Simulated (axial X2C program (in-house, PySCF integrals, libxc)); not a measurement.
# Spin–orbit effects down a group: molecules with Cl, HF

All values come from calculations with an in-house relativistic program for diatomic molecules, spin-free (one-electron X2C) or two-component (2c: spin–orbit coupling with atomic mean-field Coulomb and Gaunt terms, which also bring small scalar terms), in Dyall basis sets with cores contracted in-house; open shells are unrestricted.

Basis sets: Al dyall-v3z, B dyall-v3z, Cl dyall-av3z, Ga dyall-cv3z, In dyall-cv3z, Nh dyall-cv3z, Tl dyall-cv3z.

```json
{"molecule": "BCl", "spin-free state": "M_S = 0, Λ = 0", "Re (Å)": "1.721", "ωe (cm⁻¹)": "850.4", "De (eV)": "3.76", "2c state": "Ω = 0", "Re 2c (Å)": "1.721", "ωe 2c (cm⁻¹)": "850.2", "De 2c (eV)": "3.69"}
{"molecule": "AlCl", "spin-free state": "M_S = 0, Λ = 0", "Re (Å)": "2.156", "ωe (cm⁻¹)": "473.0", "De (eV)": "3.96", "2c state": "Ω = 0", "Re 2c (Å)": "2.156", "ωe 2c (cm⁻¹)": "472.9", "De 2c (eV)": "3.90"}
{"molecule": "GaCl", "spin-free state": "M_S = 0, Λ = 0", "Re (Å)": "2.231", "ωe (cm⁻¹)": "354.3", "De (eV)": "3.58", "2c state": "Ω = 0", "Re 2c (Å)": "2.232", "ωe 2c (cm⁻¹)": "354.1", "De 2c (eV)": "n/a"}
{"molecule": "InCl", "spin-free state": "M_S = 0, Λ = 0", "Re (Å)": "2.435", "ωe (cm⁻¹)": "306.5", "De (eV)": "3.39", "2c state": "Ω = 0", "Re 2c (Å)": "2.435", "ωe 2c (cm⁻¹)": "306.5", "De 2c (eV)": "3.15"}
{"molecule": "TlCl", "spin-free state": "?", "Re (Å)": "?", "ωe (cm⁻¹)": "?", "De (eV)": "?", "2c state": "?", "Re 2c (Å)": "?", "ωe 2c (cm⁻¹)": "?", "De 2c (eV)": "?"}
{"molecule": "NhCl", "spin-free state": "M_S = 0, Λ = 0", "Re (Å)": "2.698", "ωe (cm⁻¹)": "235.4", "De (eV)": "3.08", "2c state": "Ω = 0", "Re 2c (Å)": "2.585", "ωe 2c (cm⁻¹)": "253.9", "De 2c (eV)": "0.90"}
```

Task: Estimate the 2c Re and ωe of TlCl as the mean of its neighbours in the table.

Result: Re ≈ 2.510 Å, ωe ≈ 280.2 cm⁻¹. The HF runs give the row below, so the estimate misses by -0.021 Å and 12.0 cm⁻¹.

| molecule | spin-free state | Re (Å) | ωe (cm⁻¹) | De (eV) | 2c state | Re 2c (Å) | ωe 2c (cm⁻¹) | De 2c (eV) |
| --- | --- | --- | --- | --- | --- | --- | --- | --- |
| TlCl | M_S = 0, Λ = 0 | 2.540 | 265.9 | 3.18 | Ω = 0 | 2.531 | 268.2 | 2.48 |

Each entry is the lowest single determinant of a limited PBE0 search at one distance. De goes to single-determinant-based atoms at the same level (for ions the charge split of lowest energy) and is withheld (n/a) where an atom does not fit its ground term or J level. Main or longest-lived isotopes. Some light 2c atoms are not at their ground J level, so De misses part of their lowering (0.04 eV or less).

Run times: 12 timed runs behind this (inputs of 2 atoms) took 0.5 to 21 s of wall time each (median 1.8 s), on 1 to 2 threads of AMD EPYC 7571 or Intel Xeon at 2.3 GHz. The hosts were shared with other jobs, which can slow a run.
